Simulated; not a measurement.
Effect of the nuclear size on neutral bohrium, [Rn] 5f14 6d5 7s2. Calculated with a radial shooting solver on a logarithmic mesh with Libxc functionals: Dirac Kohn-Sham, relativistic LDA (MacDonald-Vosko exchange, VWN5 correlation), spin-unpolarised, spherical densities, finite nucleus; open shells are shared between the two j in proportion to 2j + 1; Fermi nuclear charge, rms radius 5.97 fm. The rms radius is varied about that value; shifts are against it.

rms radius (fm)  total energy shift (eV)  density at nucleus (e/bohr^3)  1s1/2 shift (meV)  2s1/2 shift (meV)  6s1/2 shift (meV)  6p1/2 shift (meV)  7s1/2 shift (meV)  6d5/2 shift (meV)  7p1/2 (empty) shift (meV)
5.0235                              -470                      2.531e+07            -171000             -34200               -145              -10.9              -12.8               6.03                       1.34
5.5193                              -227                      2.343e+07             -82300             -16500              -69.9              -5.27              -6.17               2.91                      0.644
5.9733                                 0                      2.196e+07              0.000              0.000              0.000              0.000              0.000              0.000                      0.000
6.3735                               203                      2.082e+07              73600              14700               62.3               4.74               5.50              -2.60                     -0.574
6.9589                               503                      1.937e+07             183000              36500                155               11.8               13.6              -6.45                      -1.42

Slopes of the eigenvalues against <r^2> in GHz/fm^2, as finite differences over the two radii next to the reference (eigenvalue slopes, not the field-shift constants of lines): 1s1/2 3710000, 2s1/2 742000, 6s1/2 3150, 6p1/2 238, 7s1/2 278, 6d5/2 -131, 7p1/2 (empty) -29.0.

Time and hardware: 5 timed runs behind this needed 0.26 s of wall time each, on one thread (processor not recorded).
